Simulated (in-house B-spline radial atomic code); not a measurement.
Orbital energies and mean radii along the 38-electron series, configuration [Kr] 4d2. The effective charge is n√(-2ε), a non-relativistic measure. Computed with an all-electron radial atomic-structure program (B-spline basis): non-relativistic Hartree-Fock, average of the configuration, point nuclei.

For ions that NIST doesn't list, the configuration is carried over from the isoelectronic series.

This level leaves out relativity, spin-orbit splitting included, which matters for heavy ions.

```tsv
ion	Z	energy of 3s (Eh)	mean radius of 3s (bohr)	energy of 4d (Eh)	mean radius of 4d (bohr)	effective charge of 3s
Fl76+	114	-464.8	0.13187	-217.06	0.23261	91.468
Mc77+	115	?	?	?	?	?
Lv78+	116	?	?	?	?	?
Ts79+	117	-495.87	0.12812	-233.1	0.22506	94.476
Og80+	118	-506.45	0.12692	-238.57	0.22265	95.479
```

Task: Fill in the row of Mc77+.

Result: energy of 3s (Eh): -475.04; mean radius of 3s (bohr): 0.1306; energy of 4d (Eh): -222.34; mean radius of 4d (bohr): 0.23003; effective charge of 3s: 92.47.

Task: Fill in the row of Lv78+.

Result: energy of 3s (Eh): -485.4; mean radius of 3s (bohr): 0.12935; energy of 4d (Eh): -227.69; mean radius of 4d (bohr): 0.22752; effective charge of 3s: 93.473.

Task: How does the screening of 3s change?

Result: Z less the effective charge goes from 22.53 at Z = 114 to 22.52 at Z = 118.

Cost: 5 timed runs behind this took 0.05 to 0.07 s of wall time each (median 0.07 s), on one thread (processor not recorded).
